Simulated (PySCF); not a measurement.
Isomers of C3H12Si4.

All values: PBE0/pcSseg-1 (PySCF) at GFN2-xTB geometries, gas phase, one conformer each.

Problem. Rank by dipole moment, lowest first.
A. `[CH2:1]=[CH:2][Si@@H:3]1[SiH2:4][SiH2:5][Si@H:6]1[CH3:7]` with C1–C2–Si3–Si4 -130°
B. `[CH3:1]/[CH:2]=[CH:3]/[SiH:4]1[SiH2:5][SiH2:6][SiH2:7]1` with C2–C3–Si4–Si5 -130°
C. `[CH2:1]=[CH:2][Si@@H:3]1[SiH2:4][SiH2:5][Si@@H:6]1[CH3:7]` with C1–C2–Si3–Si4 33°
D. `[CH:1]#[C:2][Si@@H:3]([CH3:4])[SiH:5]([SiH3:6])[SiH3:7]` with C2–Si3–Si5–Si6 -63°

Solution. D (0.57 D), A (0.85 D), C (1.15 D), B (1.53 D).

Problem. Rank by the lowest Hirshfeld charge on any atom, lowest value first.
A. `[CH:1]#[C:2][SiH2:3][SiH2:4][SiH2:5][SiH2:6][CH3:7]` with C2–Si3–Si4–Si5 -86°, Si3–Si4–Si5–Si6 155°, Si4–Si5–Si6–C7 26°
B. `[SiH3:1][SiH2:2][C@H:3]1[CH:4]=[CH:5][SiH2:6][SiH2:7]1` with Si1–Si2–C3–C4 53°, Si2–C3–C4–C5 111°, C4–C5–Si6–Si7 5°, C5–Si6–Si7–C3 -10°, Si2–C3–Si7–Si6 -107°
C. `[CH:1]#[C:2][CH2:3][SiH2:4][SiH:5]([SiH3:6])[SiH3:7]` with C2–C3–Si4–Si5 50°, C3–Si4–Si5–Si6 49°
D. `[SiH3:1][Si@H:2]1[CH2:3][CH:4]=[CH:5][SiH2:6][SiH2:7]1` with Si1–Si2–C3–C4 61°, Si2–C3–C4–C5 73°, C4–C5–Si6–Si7 -46°, C5–Si6–Si7–Si2 28°
E. `[CH2:1]1[CH2:2][C:3]12[SiH2:4][SiH2:5][SiH2:6][SiH2:7]2` with C1–C2–C3–Si4 -108°, C2–C3–Si4–Si5 -105°, C3–Si4–Si5–Si6 -19°, Si4–Si5–Si6–Si7 0°

Solution. A (-0.212 e), B (-0.191 e), E (-0.172 e), D (-0.159 e), C (-0.141 e).

Problem. Rank by the highest Hirshfeld charge on any atom, highest value first.
A. `[CH3:1]/[CH:2]=[CH:3]/[SiH:4]1[SiH2:5][SiH2:6][SiH2:7]1` with C2–C3–Si4–Si5 -130°
B. `[CH:1]#[C:2][CH2:3][SiH2:4][SiH:5]([SiH3:6])[SiH3:7]` with C2–C3–Si4–Si5 50°, C3–Si4–Si5–Si6 49°
C. `[CH2:1]=[CH:2][Si@@H:3]1[SiH2:4][SiH2:5][Si@H:6]1[CH3:7]` with C1–C2–Si3–Si4 -130°
D. `[CH:1]#[C:2][Si@@H:3]([CH3:4])[SiH:5]([SiH3:6])[SiH3:7]` with C2–Si3–Si5–Si6 -63°
E. `[CH:1]#[C:2][SiH2:3][SiH2:4][SiH2:5][SiH2:6][CH3:7]` with C2–Si3–Si4–Si5 -86°, Si3–Si4–Si5–Si6 155°, Si4–Si5–Si6–C7 26°
F. `[SiH3:1][Si@H:2]1[CH2:3][CH:4]=[CH:5][SiH2:6][SiH2:7]1` with Si1–Si2–C3–C4 61°, Si2–C3–C4–C5 73°, C4–C5–Si6–Si7 -46°, C5–Si6–Si7–Si2 28°

Solution. D (+0.299 e), E (+0.270 e), B (+0.258 e), F (+0.240 e), C (+0.189 e), A (+0.178 e).

All values together:

| SMILES | μ (D) | HOMO (eV) | LUMO (eV) | lowest IAO charge (e) | highest IAO charge (e) | lowest Hirshfeld charge (e) | highest Hirshfeld charge (e) |
| --- | --- | --- | --- | --- | --- | --- | --- |
| C#C[Si@@H](C)[SiH]([SiH3])[SiH3] | 0.57 | -7.77 | -0.51 | -0.698 (C) | +0.667 (Si) | -0.207 (C) | +0.299 (Si) |
| C/C=C/[SiH]1[SiH2][SiH2][SiH2]1 | 1.53 | -6.99 | -1.45 | -0.425 (C) | +0.347 (Si) | -0.157 (C) | +0.178 (Si) |
| C1CC12[SiH2][SiH2][SiH2][SiH2]2 | 0.72 | -7.73 | -0.94 | -0.511 (C) | +0.460 (Si) | -0.172 (C) | +0.235 (Si) |
| C#CC[SiH2][SiH]([SiH3])[SiH3] | 0.61 | -7.56 | -0.71 | -0.541 (C) | +0.505 (Si) | -0.141 (C) | +0.258 (Si) |
| C#C[SiH2][Si@H](C)[SiH2][SiH3] | 0.99 | -7.80 | -0.58 | -0.684 (C) | +0.476 (Si) | -0.206 (C) | +0.259 (Si) |
| [SiH3][Si@H]1CC=C[SiH2][SiH2]1 | 0.64 | -7.17 | -0.83 | -0.517 (C) | +0.457 (Si) | -0.159 (C) | +0.240 (Si) |
| C#C[SiH2][SiH2][SiH2][SiH2]C | 0.78 | -7.86 | -0.98 | -0.703 (C) | +0.499 (Si) | -0.212 (C) | +0.270 (Si) |
| C=C[Si@@H]1[SiH2][SiH2][Si@H]1C | 0.85 | -7.04 | -1.44 | -0.685 (C) | +0.337 (Si) | -0.211 (C) | +0.189 (Si) |
| C/C=C\[SiH]1[SiH2][SiH2][SiH2]1 | 1.30 | -7.03 | -1.44 | -0.426 (C) | +0.322 (Si) | -0.155 (C) | +0.175 (Si) |
| C=C[Si@@H]1[SiH2][SiH2][Si@@H]1C | 1.15 | -7.06 | -1.48 | -0.682 (C) | +0.336 (Si) | -0.211 (C) | +0.186 (Si) |
| [SiH3][SiH2][C@H]1C=C[SiH2][SiH2]1 | 0.48 | -7.28 | -0.59 | -0.622 (C) | +0.460 (Si) | -0.191 (C) | +0.244 (Si) |
| C#C[Si@H](C)[SiH2][SiH2][SiH3] | 0.51 | -7.77 | -1.00 | -0.702 (C) | +0.663 (Si) | -0.209 (C) | +0.303 (Si) |

Conformers: `[CH:1]#[C:2][Si@@H:3]([CH3:4])[SiH:5]([SiH3:6])[SiH3:7]` with C2–Si3–Si5–Si6 -63°; `[CH3:1]/[CH:2]=[CH:3]/[SiH:4]1[SiH2:5][SiH2:6][SiH2:7]1` with C2–C3–Si4–Si5 -130°; `[CH2:1]1[CH2:2][C:3]12[SiH2:4][SiH2:5][SiH2:6][SiH2:7]2` with C1–C2–C3–Si4 -108°, C2–C3–Si4–Si5 -105°, C3–Si4–Si5–Si6 -19°, Si4–Si5–Si6–Si7 0°; `[CH:1]#[C:2][CH2:3][SiH2:4][SiH:5]([SiH3:6])[SiH3:7]` with C2–C3–Si4–Si5 50°, C3–Si4–Si5–Si6 49°; `[CH:1]#[C:2][SiH2:3][Si@H:4]([CH3:5])[SiH2:6][SiH3:7]` with C2–Si3–Si4–C5 69°, Si3–Si4–Si6–Si7 -54°; `[SiH3:1][Si@H:2]1[CH2:3][CH:4]=[CH:5][SiH2:6][SiH2:7]1` with Si1–Si2–C3–C4 61°, Si2–C3–C4–C5 73°, C4–C5–Si6–Si7 -46°, C5–Si6–Si7–Si2 28°; `[CH:1]#[C:2][SiH2:3][SiH2:4][SiH2:5][SiH2:6][CH3:7]` with C2–Si3–Si4–Si5 -86°, Si3–Si4–Si5–Si6 155°, Si4–Si5–Si6–C7 26°; `[CH2:1]=[CH:2][Si@@H:3]1[SiH2:4][SiH2:5][Si@H:6]1[CH3:7]` with C1–C2–Si3–Si4 -130°; `[CH3:1]/[CH:2]=[CH:3]\[SiH:4]1[SiH2:5][SiH2:6][SiH2:7]1` with C2–C3–Si4–Si5 -53°; `[CH2:1]=[CH:2][Si@@H:3]1[SiH2:4][SiH2:5][Si@@H:6]1[CH3:7]` with C1–C2–Si3–Si4 33°; `[SiH3:1][SiH2:2][C@H:3]1[CH:4]=[CH:5][SiH2:6][SiH2:7]1` with Si1–Si2–C3–C4 53°, Si2–C3–C4–C5 111°, C4–C5–Si6–Si7 5°, C5–Si6–Si7–C3 -10°, Si2–C3–Si7–Si6 -107°; `[CH:1]#[C:2][Si@H:3]([CH3:4])[SiH2:5][SiH2:6][SiH3:7]` with C2–Si3–Si5–Si6 -169°, Si3–Si5–Si6–Si7 177°.

Run times: 12 timed runs behind this (PBE0/pcSseg-1 NMR shielding; inputs of 19 atoms) took 49 to 80 s of wall time each (median 60 s), on one thread of Arm Neoverse N1 or Arm Neoverse V1. The hosts were shared, so the times are rough.
